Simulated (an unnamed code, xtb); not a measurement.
Pulling on the As1–H2 bond in AsH3 (SMILES [AsH3]) (multiplicity 1 held, fragments rigid). Energies count from the point at 1.525 Å.
Geometry at that point (charge 0, multiplicity 1):
```tsv
atom	x (Å)	y (Å)	z (Å)
As	0.0004	0.0004	0.0708
H	-0.2814	1.2323	-0.7831
H	-0.9371	-0.8619	-0.7681
H	1.2044	-0.3827	-0.7836
```

Restricted levels (R-, RO-) in cc, def2 and unpolarised 6-31G sets keep to the state of the molecule at rest. U- levels take the lowest unrestricted solution at each point, which mixes spins at long bonds. Active spaces are followed from a long bond inwards. Levels need not reach the same state.

Frozen-core correlation. Filled d and f shells under p-block atoms count as core.

Codes used: unnamed code (Gaussian basis) for Hartree–Fock, density functionals and correlated methods; xtb for the GFN methods. Values without a source in brackets are computed. The GFN methods have no spin term and hold the electronic entropy of 300 K.

```
level                                  energy at R = 4.881 Å (eV)
-------------------------------------  --------------------------
GFN2-xTB                                                    4.003
R-MP2/cc-pVTZ                                          (withheld)
U-MP2/cc-pVTZ                                               3.258
R-SCS-MP2/cc-pVTZ                                           4.048
U-SCS-MP2/cc-pVTZ                                           3.349
R-CCSD(T)/cc-pVTZ                                           2.859
R-CCSDT/cc-pVTZ                                             3.385
R-CCSDT(Q)/cc-pVTZ                                          3.336
FIC-NEVPT4(SD) on CASSCF(2,2)/cc-pVTZ                       3.318
```

At this length R-CCSD(T) falls well below R-CCSDT and R-CCSDT(Q) because perturbative triples on a restricted determinant break down as the bond breaks: its 2.859 eV is a failure of the method, not the bond's true energy.

Problem. Fill in the missing entries.

Solution. 
- R-MP2/cc-pVTZ, energy at R = 4.881 Å (eV): 4.542

Doubts at one or more of the structures used: a restricted determinant that unrestricted orbitals would lower (R-MP2/cc-pVTZ, R-SCS-MP2/cc-pVTZ, R-CCSD(T)/cc-pVTZ, R-CCSDT/cc-pVTZ, R-CCSDT(Q)/cc-pVTZ); a spin-contaminated determinant (U-MP2/cc-pVTZ, U-SCS-MP2/cc-pVTZ); other coupled-cluster roots lie near (R-CCSD(T)/cc-pVTZ, R-CCSDT/cc-pVTZ, R-CCSDT(Q)/cc-pVTZ); T1 above 0.05 (R-CCSD(T)/cc-pVTZ, R-CCSDT/cc-pVTZ, R-CCSDT(Q)/cc-pVTZ).

The unnamed code is a program for electronic structure.
